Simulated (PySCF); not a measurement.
Compound: C4H9NO2.
Numbering: `[CH3:1][CH2:2][CH2:3][CH2:4][N+:5](=[O:6])[O-:7]` (hydrogens: H8, H9, H10 on C1; H11, H12 on C2; H13, H14 on C3; H15, H16 on C4)

Theory: core-valence-separated Tamm–Dancoff BHandHLYP/aug-pcX-1 (pcseg-1 on H) in PySCF, non-relativistic, gas phase, PBE0-D3(BJ)/def2-SVP geometry.

Computed nitrogen K-edge spectrum, Gaussian lines of 0.8 eV full width, highest printed point 100; it ends one width below the last computed root. Absolute energies from this functional tend to lie a few eV below measured edges; no shift was applied.

(photon energy (eV), absorption): (399.2, 1), (399.4, 7), (399.6, 22), (399.8, 51), (400.0, 85), (400.2, 100), (400.4, 83), (400.6, 49), (400.8, 20), (401.0, 6), (401.2, 1), (401.4, 0), (401.6, 0), (401.8, 0), (402.0, 0), (402.2, 0), (402.4, 0), (402.6, 0), (402.8, 0), (403.0, 0), (403.2, 0), (403.4, 0), (403.6, 0), (403.8, 0), (404.0, 0), (404.2, 0), (404.4, 0), (404.6, 0), (404.8, 0), (405.0, 0), (405.2, 0), (405.4, 0), (405.6, 0), (405.8, 0), (406.0, 0), (406.2, 0), (406.4, 0), (406.6, 0), (406.8, 2), (407.0, 9), (407.2, 23), (407.4, 42), (407.6, 55), (407.8, 51), (408.0, 34), (408.2, 17), (408.4, 6), (408.6, 3)

**Question.** Assign the maxima to core holes.

**Answer.** 2 maxima:
- 400.2 eV: N5 (nitro nitrogen), 400.19 eV, f = 0.078, 1s→π*, 100 % of the height at the exact maximum
- 407.7 eV: N5 (nitro nitrogen), 407.64 eV, f = 0.039, 89 % of the height at the exact maximum

Roots within 0.03 eV on the same or equivalent atoms count as one line; shares under 12 % aren't listed.

Vibrational structure and lifetime widths aren't in the curve. The ionisation threshold wasn't computed; near and above it a finite basis only mimics Rydberg series and continuum.

Shape of the structure used: `[CH3:1][CH2:2][CH2:3][CH2:4][N+:5](=[O:6])[O-:7]`: C1–C2–C3–C4 57°, C2–C3–C4–N5 59°, C3–C4–N5–O6 -107°.

One conformer stands for the species.

Time and hardware: the PySCF run behind this (16 atoms in its input) took 31 s of wall time on one thread of Arm Neoverse V1, with a peak memory of 1 GiB. The host was shared, so the time is rough.
